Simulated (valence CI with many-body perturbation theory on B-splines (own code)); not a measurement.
## Mt68+ in three bases

Calculated by relativistic CI+MBPT: five valence electrons over a frozen Dirac-Fock core [Kr], a basis of 7 s, 7 p, 8 d, 6 f, 4 g, 1 h functions for each j, with the one-electron correlation potential Σ1 (screened to all orders), the two-electron term Σ2, the three-electron term Σ3, Breit, model QED; selected single and double excitations, second order for the rest, scaled by the run's own slope (own B-spline code, finite nucleus).

The last digits are not significant, and no measured levels were compared; by estimate large intervals hold to a few tenths of a per cent, small ones and those within an open d or f shell to about a per cent. The list stops below the first excitations out of the core. Only levels of the ground parity were solved; by the run's estimate the other parity begins above the list, which can be wrong where configurations are misplaced.

The reference run has the lowest level (4d3/2^4 4d5/2) J=5/2 and an ionisation energy of 4925.70 eV. Its largest variational space holds 19985 state functions.

Levels are named by their leading jj configuration (3d3/2^4 stands for four electrons in 3d with j = 3/2), which in mixed levels can hold well under half, so a name can repeat and another be missing. Letters in brackets count levels of one name in rising energy.

Changed runs:
A. basis 6 s, 6 p, 5 d, 5 f, 1 g
B. basis 5 s, 5 p, 4 d, 4 f

Excitation energies of the reference run in cm⁻¹, and shifts in cm⁻¹:

```tsv
Level	Reference	A	B
(4d3/2^3 4d5/2^2) J=5/2 [a]	1029530	-307	-781
(4d3/2^3 4d5/2^2) J=7/2 [a]	1089140	-151	+54
(4d3/2^3 4d5/2^2) J=3/2 [a]	1100150	-136	+21
(4d3/2^3 4d5/2^2) J=11/2	1100330	-32	+75
(4d3/2^3 4d5/2^2) J=9/2	1129850	-70	+559
(4d3/2^3 4d5/2^2) J=5/2 [b]	1152270	-23	+986
(4d3/2^3 4d5/2^2) J=7/2 [b]	1172640	+11	+1031
(4d3/2^3 4d5/2^2) J=1/2	1181260	-27	+1221
(4d3/2^3 4d5/2^2) J=3/2 [b]	1279370	+150	+1806
Ionisation energy (eV)	4925.70	-0.08	-0.23
```

Time and hardware: 3 timed runs behind this took 33 to 66 s of wall time each, on one thread of Arm Neoverse V2. The hosts were shared, so the times are rough.
